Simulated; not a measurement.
`[CH3][AlH][Te][SiH3]`, charge 0, multiplicity 1.

Question: Give a relaxed structure at PBE0-D4/def2-TZVP. (An estimate is asked.)

Answer: the program gave:
Cartesian coordinates in Å:
```
C 1.461 -0.147 -0.982
Al 0.091 1.209 -1.257
Te -1.986 1.368 0.183
Si -1.339 -0.577 1.603
H 1.532 -0.788 -1.868
H 2.439 0.331 -0.861
H 1.290 -0.789 -0.117
H 0.188 2.299 -2.404
H -0.048 -0.332 2.296
H -2.410 -0.755 2.614
H -1.218 -1.817 0.794
```
Point group Cs.
This is one stationary point; other conformers may exist.

Wall-clock time of a run on this molecule (11 atoms): PBE0-D4/def2-TZVP relaxation, 31 s. It ran on 4 threads of Arm Neoverse V1. The host was shared, so the time is rough. The program was a development build.
